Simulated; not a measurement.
A structure relaxed at PBE-D4/def2-SVP, charge 0, singlet:

```xyz
14

Be   -0.370    0.596    0.656
C    -1.005    1.658    1.798
H    -1.768    1.192    2.457
H    -1.491    2.539    1.321
H    -0.216    2.072    2.465
N     0.209   -0.354   -0.378
C    -0.355   -0.538   -1.701
C     1.384   -1.172   -0.145
H     0.373   -0.280   -2.509
H    -1.251    0.102   -1.847
H    -0.671   -1.596   -1.880
H     1.792   -1.007    0.874
H     1.163   -2.264   -0.241
H     2.204   -0.947   -0.871
```

(1) Give its formula, name or SMILES and point group.

(2) Summarise the bond lengths by kind (pairs closer than 1.2 times the sum of covalent radii, bridged metal pairs left out).

## Answers

(1) BeMe(NMe2) (C₃H₉BeN). Point group Cs (tolerance 0.1 Å).

(2) 2 × C–N 1.45 Å; 1 × Be–C 1.68 Å; 1 × Be–N 1.52 Å; 9 × C–H 1.11 to 1.12 Å.

The PBE-D4/def2-SVP relaxation behind this (14 atoms in its input) took 12 s on 2 threads of Arm Neoverse N1. Command: `dft run in.yaml --threads 2 --pin off --events-out ev --progress --plain --max-ram 4352MiB`. The host was shared, and the program was a development build.
